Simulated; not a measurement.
## Molecular dynamics of Cl4Sn

input.yaml

```yaml
crystal:
  periodic: [false, false, false]
  atoms:
    - { symbol: Sn, position_ang: [0.000511, 0.0, 0.000525] }
    - { symbol: Cl, position_ang: [0.000165, 0.0, 2.367747] }
    - { symbol: Cl, position_ang: [2.232426, 0.0, -0.788324] }
    - { symbol: Cl, position_ang: [-1.115351, 1.932814, -0.788724] }
    - { symbol: Cl, position_ang: [-1.115351, -1.932814, -0.788724] }
basis:
  gaussian: { orbitals: def2-SVP }
hamiltonian:
  xc: blyp
md:
  timestep: 2.0
  n_steps: 250
  ensemble: nvt_nose_hoover
  temperature: 300.0
  initial_velocities: maxwell_boltzmann
  seed: 869125
  nose_hoover: { tau: 50.0, chain_length: 5 }
```

Launched with:

```bash
$ dft run input.yaml --threads 2 --pin off --max-ram 3072MiB --backend cpu --events-out ev --progress --plain --runs-dir out
```

It starts from a relaxed structure.

Output, in part (one step line in 9, the closing report, with atoms numbered from 0):

```
md step     0: t =     0.00 fs  T =   300.0 K  F+E_penalty+E_count = -55908.90968048 eV  E_kin = 0.116334 eV  conserved = -55908.79334648 eV  (24 SCF iters)
md step     9: t =    18.00 fs  T =   213.5 K  F+E_penalty+E_count = -55908.87528948 eV  E_kin = 0.082797 eV  conserved = -55908.79324061 eV  (25 SCF iters)
md step    18: t =    36.00 fs  T =   169.0 K  F+E_penalty+E_count = -55908.85225065 eV  E_kin = 0.065534 eV  conserved = -55908.79327431 eV  (25 SCF iters)
md step    27: t =    54.00 fs  T =   114.2 K  F+E_penalty+E_count = -55908.81672723 eV  E_kin = 0.044285 eV  conserved = -55908.79327053 eV  (25 SCF iters)
md step    36: t =    72.00 fs  T =    16.4 K  F+E_penalty+E_count = -55908.76876292 eV  E_kin = 0.006354 eV  conserved = -55908.79313399 eV  (19 SCF iters)
md step    45: t =    90.00 fs  T =   154.0 K  F+E_penalty+E_count = -55908.80470713 eV  E_kin = 0.059713 eV  conserved = -55908.79329531 eV  (26 SCF iters)
md step    54: t =   108.00 fs  T =   163.9 K  F+E_penalty+E_count = -55908.78839689 eV  E_kin = 0.063561 eV  conserved = -55908.79306800 eV  (26 SCF iters)
md step    63: t =   126.00 fs  T =   374.0 K  F+E_penalty+E_count = -55908.85200934 eV  E_kin = 0.145038 eV  conserved = -55908.79320005 eV  (25 SCF iters)
md step    72: t =   144.00 fs  T =   485.9 K  F+E_penalty+E_count = -55908.87997289 eV  E_kin = 0.188436 eV  conserved = -55908.79326730 eV  (25 SCF iters)
md step    81: t =   162.00 fs  T =   297.0 K  F+E_penalty+E_count = -55908.81321455 eV  E_kin = 0.115176 eV  conserved = -55908.79302327 eV  (25 SCF iters)
md step    90: t =   180.00 fs  T =   322.3 K  F+E_penalty+E_count = -55908.83236477 eV  E_kin = 0.124983 eV  conserved = -55908.79331169 eV  (25 SCF iters)
md step    99: t =   198.00 fs  T =    83.9 K  F+E_penalty+E_count = -55908.74665411 eV  E_kin = 0.032553 eV  conserved = -55908.79305341 eV  (26 SCF iters)
md step   108: t =   216.00 fs  T =   123.1 K  F+E_penalty+E_count = -55908.75950533 eV  E_kin = 0.047728 eV  conserved = -55908.79316192 eV  (26 SCF iters)
md step   117: t =   234.00 fs  T =   288.8 K  F+E_penalty+E_count = -55908.79406645 eV  E_kin = 0.111973 eV  conserved = -55908.79320693 eV  (24 SCF iters)
md step   126: t =   252.00 fs  T =   392.2 K  F+E_penalty+E_count = -55908.77267042 eV  E_kin = 0.152070 eV  conserved = -55908.79288167 eV  (25 SCF iters)
md step   135: t =   270.00 fs  T =   936.4 K  F+E_penalty+E_count = -55908.89040409 eV  E_kin = 0.363104 eV  conserved = -55908.79332285 eV  (24 SCF iters)
md step   144: t =   288.00 fs  T =   563.2 K  F+E_penalty+E_count = -55908.77316145 eV  E_kin = 0.218413 eV  conserved = -55908.79292163 eV  (24 SCF iters)
md step   153: t =   306.00 fs  T =   338.3 K  F+E_penalty+E_count = -55908.72831866 eV  E_kin = 0.131177 eV  conserved = -55908.79304693 eV  (24 SCF iters)
md step   162: t =   324.00 fs  T =   219.2 K  F+E_penalty+E_count = -55908.70490926 eV  E_kin = 0.084994 eV  conserved = -55908.79318064 eV  (25 SCF iters)
md step   171: t =   342.00 fs  T =    27.9 K  F+E_penalty+E_count = -55908.63272675 eV  E_kin = 0.010808 eV  conserved = -55908.79285382 eV  (19 SCF iters)
md step   180: t =   360.00 fs  T =   376.7 K  F+E_penalty+E_count = -55908.75890134 eV  E_kin = 0.146060 eV  conserved = -55908.79324162 eV  (25 SCF iters)
md step   189: t =   378.00 fs  T =   444.1 K  F+E_penalty+E_count = -55908.77643255 eV  E_kin = 0.172206 eV  conserved = -55908.79298917 eV  (26 SCF iters)
md step   198: t =   396.00 fs  T =   581.2 K  F+E_penalty+E_count = -55908.84668898 eV  E_kin = 0.225379 eV  conserved = -55908.79307923 eV  (25 SCF iters)
md step   207: t =   414.00 fs  T =   522.3 K  F+E_penalty+E_count = -55908.89731646 eV  E_kin = 0.202534 eV  conserved = -55908.79329149 eV  (25 SCF iters)
md step   216: t =   432.00 fs  T =   174.3 K  F+E_penalty+E_count = -55908.81724813 eV  E_kin = 0.067587 eV  conserved = -55908.79304074 eV  (24 SCF iters)
md step   225: t =   450.00 fs  T =   174.7 K  F+E_penalty+E_count = -55908.83461973 eV  E_kin = 0.067763 eV  conserved = -55908.79327802 eV  (25 SCF iters)
md step   234: t =   468.00 fs  T =    44.6 K  F+E_penalty+E_count = -55908.78977758 eV  E_kin = 0.017305 eV  conserved = -55908.79314035 eV  (26 SCF iters)
md step   243: t =   486.00 fs  T =    67.9 K  F+E_penalty+E_count = -55908.79766524 eV  E_kin = 0.026348 eV  conserved = -55908.79314855 eV  (26 SCF iters)
md step   250: t =   500.00 fs  T =   238.0 K  F+E_penalty+E_count = -55908.84958453 eV  E_kin = 0.092295 eV  conserved = -55908.79329815 eV  (26 SCF iters)
Total energy: -55908.84992666 eV, -2054.6123384250 hartree
Atom 0 at     0.033440    -0.020517    -0.050612 Å, force    -0.126890     0.163482     0.459685 eV/Å
Atom 1 at    -0.022141     0.071266     2.325204 Å, force     0.047557    -0.120850    -0.056683 eV/Å
Atom 2 at     2.327950    -0.021937    -0.661123 Å, force    -0.169224    -0.020080    -0.129827 eV/Å
Atom 3 at    -1.197161     1.899161    -0.685395 Å, force     0.118510     0.074044    -0.198953 eV/Å
Atom 4 at    -1.217026    -1.879788    -0.805470 Å, force     0.130047    -0.096596    -0.074222 eV/Å
Dipole moment:     0.062904    -0.043607    -0.109083 e Å
```

All steps were run. The conserved energy stayed within 0.11 meV per atom of its start (net change 0.0096 meV per atom), so the integration is sound. The mean temperature of the second half is 15 % above the set value. A run of 0.5 ps of so small a system gives no equilibrium averages.

The same pairs are bonded in the first frame and the last. Pairs count as bonded within 1.25 times the sum of covalent radii (0.12 Å more for H–H).

Last frame:

```xyz
5
Properties=species:S:1:pos:R:3
Sn 0.033 -0.021 -0.051
Cl -0.022 0.071 2.325
Cl 2.328 -0.022 -0.661
Cl -1.197 1.899 -0.685
Cl -1.217 -1.880 -0.805
```

Run time: 3.4 min on 2 threads of Intel(R) Xeon(R) 6975P-C (Granite Rapids), on a shared host, peak memory 0.16 GiB.
